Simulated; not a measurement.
`[CH3][Sn]([F])([F])[I]` + HI → `[F][Sn]([F])([I])[I]` + CH₄ at 400 K and 1 bar (ligand exchange at the Sn–C bond).

Isolated molecules relaxed with PBE0-D4/def2-TZVP; ΔE leaves out vibrations. CCSD(T)/CBS is the MP2 limit (def2-TZVPP, def2-QZVPP) plus CCSD(T) − MP2 in def2-TZVPP, frozen cores. This one scheme is used for every species. Elements past krypton have def2 core potentials. For I, Sn outer-core shells are correlated without core-valence functions, which leaves a few kJ/mol of doubt a bond.

| species | CCSD(T)/CBS energy (Eh) | H − E (kJ/mol) | S (J/(mol·K)) |
| --- | --- | --- | --- |
| `[CH3][Sn]([F])([F])[I]` | -751.03849 | 142.9 | 437.1 |
| HI | -298.03592 | 25.7 | 215.0 |
| `[F][Sn]([F])([I])[I]` | -1008.65280 | 46.6 | 430.6 |
| CH₄ | -40.46206 | 131.3 | 197.2 |

H − E and S are ideal-gas, rigid-rotor, harmonic terms from PBE0-D4/def2-TZVP. 1 Eh = 2625.50 kJ/mol, R = 8.31446 J/(mol·K).

By hand: ΔE, ΔH, ΔS and ΔG.

ΔE = (-1008.65280) + (-40.46206) − (-751.03849) − (-298.03592) = -0.04045 Eh = -106.2 kJ/mol. Δ(H − E) = 46.6 + 131.3 − 142.9 − 25.7 = 9.3, so ΔH = -96.9 kJ/mol. ΔS = 430.6 + 197.2 − 437.1 − 215.0 = -24.3 J/(mol·K). ΔG = -96.9 − 400 × (-24.3)/1000 = -87.2 kJ/mol.

By hand: the equilibrium constant, and the temperature at which ΔG would vanish if ΔH and ΔS stayed fixed.

log₁₀ K = −ΔG/(RT ln 10) = 11.4. ΔG = 0 at ΔH/ΔS = 3988 K, far beyond where these terms or the molecules hold.

ΔH outweighs TΔS. A doubt of 5 kJ/mol in ΔE shifts log₁₀ K by 0.7 here. Modes under 60 cm⁻¹, often nearly free rotors, make the harmonic entropy too high. These are equilibria of isolated gas molecules and say nothing of rates. Largest T1 diagnostic: 0.012 (customary marks: 0.02 for closed shells, 0.045 for open ones).

Wall times of runs on species here (2 to 8 atoms): PBE0-D4/def2-TZVPP single point (4 runs), 0.25 to 3.1 s each on 2 to 4 threads; PBE0-D4/def2-TZVP relaxation (4 runs), 0.85 to 30 s each on 2 to 4 threads; MP2/def2-QZVPP single point (2 runs), 12 to 16 s each on 4 threads; CCSD(T)/def2-TZVPP single point (4 runs), 0.55 s to 5.3 min each on 2 to 4 threads. The processor was Arm Neoverse V2 (where recorded). Some hosts were shared with other jobs. The program was a development build.
